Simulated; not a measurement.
Reactions of `C[S][AlH][Cl]`.

Calculated with an electronic-structure code (gas phase, PBE0-D4/def2-TZVP geometries, no zero-point term in ΔE). CBS: MP2 limit from def2 TZ/QZ plus the TZ coupled-cluster correction, frozen cores. This one scheme is used for every species. DFT in def2-TZVPP. Each species was taken in one conformer, which may not be the lowest. Close contacts that the SMILES don't draw, and that count in the energies: O···B 1.68 Å in `BCO`.

```csv
reaction,CCSD(T)/CBS(def2) (kJ/mol)
`C[S][AlH][Cl]` + CH₃NH₂ → `C[NH][AlH][Cl]` + CH₃SH,12
`C[S][AlH][Cl]` + `CNC` → `C[N](C)[AlH][Cl]` + CH₃SH,13
`C[S][AlH][Cl]` + `N[SiH3]` → `[SiH3][NH][AlH][Cl]` + CH₃SH,3
`C[S][AlH][Cl]` + `N=C=O` → `O=C=[N][AlH][Cl]` + CH₃SH,?
`C[S][AlH][Cl]` + `BCO` → `BC[O][AlH][Cl]` + CH₃SH,?
`C[S][AlH][Cl]` + CH₄ → `[CH3][AlH][S]C` + HCl,171
```

Task: Fill in the missing values. (Estimate.)

Result: the program gave: `C[S][AlH][Cl]` + `N=C=O` → `O=C=[N][AlH][Cl]` + CH₃SH: -34.8 kJ/mol; `C[S][AlH][Cl]` + `BCO` → `BC[O][AlH][Cl]` + CH₃SH: -27.6 kJ/mol.

Largest T1 diagnostic: 0.018, for `N=C=O`.

Wall times of runs on species here: PBE0-D4/def2-TZVP vibrational analysis (14 runs), 1.5 s to 4.2 min each. They ran on 2 to 4 threads of various Arm Neoverse and Intel Xeon processors (where recorded). Some shared hosts; development build.
